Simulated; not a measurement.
Breaking the O5–H6 bond in H5InO (SMILES O.[InH3]) (multiplicity 1 held, fragments rigid). Energies count from the point at 0.965 Å.
Geometry at that point (charge 0, multiplicity 1):
```xyz
7

In    -0.361     0.173    -0.054
H     -0.821     0.512     1.579
H      0.369     1.417    -1.029
H     -0.946    -1.265    -0.843
O      1.836    -0.874     0.376
H      2.538    -0.386    -0.071
H      1.859    -1.772     0.026
```

Signs of static correlation in def2-TZVPP, with CASSCF(4,3), from runs.

```csv
R (Å),T1 of restricted CCSD,⟨S²⟩ of UHF,largest double amplitude of restricted CCSD,weight of the CASSCF reference in MRCISD,CASSCF natural occupations
0.772,0.008,0.000,0.025,0.910,2.00 1.99 0.01
0.868,0.009,0.000,0.025,0.909,2.00 1.99 0.01
0.965,0.009,0.000,0.025,0.909,2.00 1.98 0.02
1.061,0.009,0.000,0.025,0.908,2.00 1.97 0.03
1.158,0.010,0.000,0.025,0.907,2.00 1.96 0.04
1.302,0.011,0.000,0.026,0.907,2.00 1.93 0.07
1.447,0.013,0.210,0.052,0.906,2.00 1.89 0.11
1.688,?,0.697,0.155,0.907,2.00 1.79 0.21
1.929,0.026,0.881,?,0.908,2.00 1.63 0.37
2.219,0.042,0.965,0.384,0.909,2.00 1.43 0.57
2.605,0.066,0.997,0.524,0.910,2.00 1.22 0.78
3.087,0.089,1.005,0.532,0.910,2.00 1.09 0.91
```

Question: Fill in the missing entries.

Answer: 
- 1.688, T1 of restricted CCSD: 0.018
- 1.929, largest double amplitude of restricted CCSD: 0.193

Doubts at one or more of the structures used: active orbitals that take no part (SC-NEVPT2 on CASSCF(4,3)/def2-TZVPP); a restricted determinant that unrestricted orbitals would lower (R-CCSD(T)/def2-TZVPP); other coupled-cluster roots lie near (R-CCSD(T)/def2-TZVPP); T1 above 0.05 (R-CCSD(T)/def2-TZVPP, U-CCSD(T)/def2-TZVPP); a spin-contaminated determinant (U-CCSD(T)/def2-TZVPP); the program's own flag: other amplitudes (U-CCSD(T)/def2-TZVPP).
